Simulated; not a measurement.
Values are calculated unless marked as measured or tabulated.
Te I, configuration [Kr] 4d10 5s2 5p4 (the NIST ground configuration).

Code: a radial shooting solver on a logarithmic mesh with Libxc functionals. Model: Dirac Kohn-Sham, PBE, spin-unpolarised, spherical densities, finite nucleus; open shells fill j = l - 1/2 first; Fermi nuclear charge, rms radius 4.7423 fm.

Energy parts (hartree):
part                        energy
total                  -6796.61316
kinetic                 7187.39206
electron-nucleus      -16510.61006
Hartree                 2702.66551
exchange-correlation    -176.06066

Orbitals (lengths in bohr, moments of r in powers of bohr; r(max) is where P^2 peaks; r(90%) holds 90 % of the orbital's charge):
1s1/2: occ. 2; eigenvalue (hartree) -1161.436; r(90%) 0.0500; r(max) 0.01793; <r^2> 0.001048; <1/r> 55.57; small-component weight 3.66e-02
2s1/2: occ. 2; eigenvalue (hartree) -178.0440; r(90%) 0.185; r(max) 0.1015; <r^2> 0.01688; <1/r> 12.94; small-component weight 7.80e-03
2p1/2: occ. 2; eigenvalue (hartree) -166.8167; r(90%) 0.165; r(max) 0.07795; <r^2> 0.01250; <1/r> 12.92; small-component weight 7.83e-03
2p3/2: occ. 4; eigenvalue (hartree) -156.7296; r(90%) 0.173; r(max) 0.08265; <r^2> 0.01379; <1/r> 11.96; small-component weight 7.45e-03
3s1/2: occ. 2; eigenvalue (hartree) -35.42713; r(90%) 0.473; r(max) 0.2928; <r^2> 0.1185; <1/r> 4.603; small-component weight 2.29e-03
3p1/2: occ. 2; eigenvalue (hartree) -30.81019; r(90%) 0.470; r(max) 0.2792; <r^2> 0.1133; <1/r> 4.512; small-component weight 2.24e-03
3p3/2: occ. 4; eigenvalue (hartree) -28.93015; r(90%) 0.486; r(max) 0.2898; <r^2> 0.1215; <1/r> 4.275; small-component weight 2.13e-03
3d3/2: occ. 4; eigenvalue (hartree) -20.78590; r(90%) 0.464; r(max) 0.2361; <r^2> 0.1030; <1/r> 4.126; small-component weight 2.01e-03
3d5/2: occ. 6; eigenvalue (hartree) -20.39279; r(90%) 0.469; r(max) 0.2391; <r^2> 0.1054; <1/r> 4.065; small-component weight 1.98e-03
4s1/2: occ. 2; eigenvalue (hartree) -6.02814; r(90%) 1.10; r(max) 0.7014; <r^2> 0.6611; <1/r> 1.835; small-component weight 6.43e-04
4p1/2: occ. 2; eigenvalue (hartree) -4.44154; r(90%) 1.17; r(max) 0.7218; <r^2> 0.7331; <1/r> 1.722; small-component weight 5.81e-04
4p3/2: occ. 4; eigenvalue (hartree) -4.08471; r(90%) 1.22; r(max) 0.7461; <r^2> 0.7864; <1/r> 1.645; small-component weight 5.48e-04
4d3/2: occ. 4; eigenvalue (hartree) -1.55463; r(90%) 1.48; r(max) 0.8061; <r^2> 1.095; <1/r> 1.380; small-component weight 4.05e-04
4d5/2: occ. 6; eigenvalue (hartree) -1.50074; r(90%) 1.50; r(max) 0.8150; <r^2> 1.124; <1/r> 1.361; small-component weight 3.96e-04
5s1/2: occ. 2; eigenvalue (hartree) -0.55035; r(90%) 3.07; r(max) 1.796; <r^2> 4.961; <1/r> 0.6236; small-component weight 9.94e-05
5p1/2: occ. 2; eigenvalue (hartree) -0.23551; r(90%) 3.93; r(max) 2.110; <r^2> 7.788; <1/r> 0.4998; small-component weight 6.38e-05
5p3/2: occ. 2; eigenvalue (hartree) -0.20660; r(90%) 4.14; r(max) 2.206; <r^2> 8.622; <1/r> 0.4736; small-component weight 5.76e-05

The highest occupied level is 5p3/2 at -5.622 eV. The density falls to 0.001 e/bohr^3 at r = 4.61 bohr.

Timing: the calculation behind this needed 0.16 s of wall time on one thread of Arm Neoverse N1. The host was shared with other jobs.
